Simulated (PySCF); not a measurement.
PySCF input (M06-2X/def2-TZVPD):

```python
from pyscf import gto, scf, dft

mol = gto.M(
    atom='''
    N    -0.00000000   -0.00000000   -1.05712003
    P     0.00000000    0.00000000    0.49332268
    ''',
    basis='def2-tzvpd',
    charge=-1,
    spin=1,
    symmetry='C2v',
    verbose=4,
)

mf = dft.UKS(mol, xc='m062x').density_fit(auxbasis='def2-universal-jkfit')
mf.grids.level = 4
mf.conv_tol = 1e-9
mf.max_cycle = 100
mf.max_memory = 1500
mf.kernel()
if not mf.converged:
    mf = mf.newton()
    mf.kernel(mf.make_rdm1())
mf.analyze()
```

End of the output:

```
Extra cycle  E= -396.05860200112  delta_E= -5.46e-12  |g|= 1.43e-06  |ddm|= 6.87e-06
converged SCF energy = -396.05860200112  <S^2> = 0.75823246  2S+1 = 2.0082156
**** SCF Summaries ****
Total Energy =                        -396.058602001119539
Nuclear Repulsion Energy =              35.837252668691001
One-electron Energy =                 -623.391739344202506
Two-electron Energy =                  191.495884674391959
Two-electron Coulomb Energy =          221.734595406846324
DFT Exchange-Correlation Energy =      -30.238710732454365
HOMO-LUMO gap [eV] =                     3.951121282513534
Wave-function symmetry = B1
alpha occupancy for each irrep:     A1   A2   B1   B2
                                     7    0    3    2
beta  occupancy for each irrep:     A1   A2   B1   B2
                                     7    0    2    2
**** MO energy ****
alpha MO #1 (A1 #1), energy= -77.7883003794546 occ= 1
alpha MO #2 (A1 #2), energy= -14.5054217959237 occ= 1
alpha MO #3 (A1 #3), energy= -6.6048512948144 occ= 1
alpha MO #4 (B1 #1), energy= -4.72113379937561 occ= 1
alpha MO #5 (B2 #1), energy= -4.72009871386532 occ= 1
alpha MO #6 (A1 #4), energy= -4.71757319418004 occ= 1
alpha MO #7 (A1 #5), energy= -0.669819056798381 occ= 1
alpha MO #8 (A1 #6), energy= -0.312715333271974 occ= 1
alpha MO #9 (B1 #2), energy= -0.14961156542863 occ= 1
alpha MO #10 (A1 #7), energy= -0.131342459860278 occ= 1
alpha MO #11 (B2 #2), energy= -0.122399928472191 occ= 1
alpha MO #12 (B1 #3), energy= 0.0412416952872778 occ= 1
alpha MO #13 (B2 #3), energy= 0.186442725459336 occ= 0
alpha MO #14 (A1 #8), energy= 0.225551361357674 occ= 0
alpha MO #15 (A1 #9), energy= 0.247292235512421 occ= 0
alpha MO #16 (A1 #10), energy= 0.324884895264688 occ= 0
alpha MO #17 (A2 #1), energy= 0.327107383699215 occ= 0
alpha MO #18 (A1 #11), energy= 0.328096540821757 occ= 0
alpha MO #19 (B1 #4), energy= 0.367207658495973 occ= 0
alpha MO #20 (B2 #4), energy= 0.369278205133144 occ= 0
alpha MO #21 (B1 #5), energy= 0.427598178665859 occ= 0
alpha MO #22 (A1 #12), energy= 0.431292653293614 occ= 0
alpha MO #23 (B2 #5), energy= 0.431810591033516 occ= 0
alpha MO #24 (A1 #13), energy= 0.510641991760338 occ= 0
alpha MO #25 (A1 #14), energy= 0.587349031711241 occ= 0
alpha MO #26 (A2 #2), energy= 0.588883701531411 occ= 0
alpha MO #27 (B1 #6), energy= 0.594659073301367 occ= 0
alpha MO #28 (B2 #6), energy= 0.595604462386666 occ= 0
alpha MO #29 (A1 #15), energy= 0.640499671150252 occ= 0
alpha MO #30 (A1 #16), energy= 0.683755991080758 occ= 0
alpha MO #31 (A2 #3), energy= 0.685604612826663 occ= 0
alpha MO #32 (B1 #7), energy= 0.783608083004587 occ= 0
alpha MO #33 (B2 #7), energy= 0.786905889353327 occ= 0
alpha MO #34 (A1 #17), energy= 0.797013013930002 occ= 0
alpha MO #35 (B2 #8), energy= 0.885087867864533 occ= 0
alpha MO #36 (B1 #8), energy= 0.890216715796214 occ= 0
alpha MO #37 (A1 #18), energy= 0.91377844662458 occ= 0
alpha MO #38 (A1 #19), energy= 1.00006383038912 occ= 0
alpha MO #39 (A1 #20), energy= 1.03881680270469 occ= 0
alpha MO #40 (B1 #9), energy= 1.4814204366668 occ= 0
alpha MO #41 (B2 #9), energy= 1.48258866818733 occ= 0
alpha MO #42 (A1 #21), energy= 1.50015044933949 occ= 0
alpha MO #43 (A2 #4), energy= 1.50166365823966 occ= 0
alpha MO #44 (A1 #22), energy= 1.58607378430455 occ= 0
alpha MO #45 (B2 #10), energy= 1.59439306800169 occ= 0
alpha MO #46 (B1 #10), energy= 1.5944236399481 occ= 0
alpha MO #47 (A2 #5), energy= 1.62022097465708 occ= 0
alpha MO #48 (A1 #23), energy= 1.6243862960617 occ= 0
alpha MO #49 (B1 #11), energy= 1.67570111787185 occ= 0
alpha MO #50 (B2 #11), energy= 1.68974110221283 occ= 0
alpha MO #51 (A1 #24), energy= 1.78127778632917 occ= 0
alpha MO #52 (A2 #6), energy= 1.78368090284292 occ= 0
alpha MO #53 (B2 #12), energy= 1.84850258529914 occ= 0
alpha MO #54 (B1 #12), energy= 1.85125803682245 occ= 0
alpha MO #55 (A1 #25), energy= 1.96487600205106 occ= 0
alpha MO #56 (A1 #26), energy= 2.09272330967743 occ= 0
alpha MO #57 (B1 #13), energy= 2.13634177427314 occ= 0
alpha MO #58 (B2 #13), energy= 2.13929558014443 occ= 0
alpha MO #59 (A1 #27), energy= 2.25849380476895 occ= 0
alpha MO #60 (A1 #28), energy= 2.5323803638745 occ= 0
alpha MO #61 (B1 #14), energy= 2.6622177799875 occ= 0
alpha MO #62 (B2 #14), energy= 2.66358791016869 occ= 0
alpha MO #63 (A1 #29), energy= 3.24342916959724 occ= 0
alpha MO #64 (B2 #15), energy= 4.17789029168959 occ= 0
alpha MO #65 (B1 #15), energy= 4.18009456507903 occ= 0
alpha MO #66 (A1 #30), energy= 4.28863190503634 occ= 0
alpha MO #67 (A2 #7), energy= 4.29042068316229 occ= 0
alpha MO #68 (B2 #16), energy= 4.48193276352282 occ= 0
alpha MO #69 (B1 #16), energy= 4.48653691451575 occ= 0
alpha MO #70 (A1 #31), energy= 4.73745022337448 occ= 0
alpha MO #71 (A1 #32), energy= 4.90578957230515 occ= 0
alpha MO #72 (A2 #8), energy= 4.91417431657149 occ= 0
alpha MO #73 (B1 #17), energy= 5.10710511288298 occ= 0
alpha MO #74 (B2 #17), energy= 5.11991102138472 occ= 0
alpha MO #75 (A1 #33), energy= 5.44850396466572 occ= 0
alpha MO #76 (B1 #18), energy= 7.58031933917691 occ= 0
alpha MO #77 (B2 #18), energy= 7.58748597811442 occ= 0
alpha MO #78 (A1 #34), energy= 8.17571931294759 occ= 0
alpha MO #79 (A1 #35), energy= 15.166356308481 occ= 0
alpha MO #80 (A1 #36), energy= 32.1213842781115 occ= 0
beta  MO #1 (A1 #1), energy= -77.7856547669073 occ= 1
beta  MO #2 (A1 #2), energy= -14.4990891599443 occ= 1
beta  MO #3 (A1 #3), energy= -6.60402374539406 occ= 1
beta  MO #4 (B2 #1), energy= -4.71990796165489 occ= 1
beta  MO #5 (A1 #4), energy= -4.71681306825113 occ= 1
beta  MO #6 (B1 #1), energy= -4.71287746901656 occ= 1
beta  MO #7 (A1 #5), energy= -0.644669210244345 occ= 1
beta  MO #8 (A1 #6), energy= -0.282967851413417 occ= 1
beta  MO #9 (A1 #7), energy= -0.113598106148046 occ= 1
beta  MO #10 (B2 #2), energy= -0.109219379328671 occ= 1
beta  MO #11 (B1 #2), energy= -0.0914187939592681 occ= 1
beta  MO #12 (B2 #3), energy= 0.195860655660351 occ= 0
beta  MO #13 (A1 #8), energy= 0.207202373705769 occ= 0
beta  MO #14 (B1 #3), energy= 0.210671663495741 occ= 0
beta  MO #15 (A1 #9), energy= 0.243593713410643 occ= 0
beta  MO #16 (A2 #1), energy= 0.313229173617978 occ= 0
beta  MO #17 (A1 #10), energy= 0.31406348063494 occ= 0
beta  MO #18 (A1 #11), energy= 0.324211510827224 occ= 0
beta  MO #19 (B1 #4), energy= 0.36043187698169 occ= 0
beta  MO #20 (B2 #4), energy= 0.366253170532258 occ= 0
beta  MO #21 (A1 #12), energy= 0.422762180910198 occ= 0
beta  MO #22 (B1 #5), energy= 0.425007409950252 occ= 0
[...]
```
